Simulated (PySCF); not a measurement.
AlCl₂HSe. Atoms are numbered in the order given.

```xyz
5

Al    -0.0001     0.5447     0.0000
Cl     1.8193     1.5828     0.0000
Cl    -1.8024     1.6168     0.0000
Se     0.0340    -1.7547     0.0000
H     -1.4418    -1.8146     0.0000
```

Coordinates come from a B3LYP-D3(BJ)/def2-SVP optimisation. The values are those of a single conformer.

The numbers are results of PBE/def2-TZVP (PySCF), not measurements.

ESP charges are fitted to the potential on shells at 1.4 to 2.0 van der Waals radii. Atomic charges (e):

```tsv
atom	ESP fit	Löwdin	IAO	meta-Löwdin
Al1	0.40	___	0.80	0.70
Cl2	-0.15	___	-0.32	-0.29
Cl3	-0.18	___	-0.32	-0.29
Se4	-0.19	___	-0.24	-0.22
H5	0.12	___	0.09	0.10
```

Q: Some entries are withheld; supply them. (The exact figures need the calculation; the answer reports its results.)

A: 
- Al1, Löwdin: -0.92
- Cl2, Löwdin: 0.32
- Cl3, Löwdin: 0.32
- Se4, Löwdin: 0.20
- H5, Löwdin: 0.08
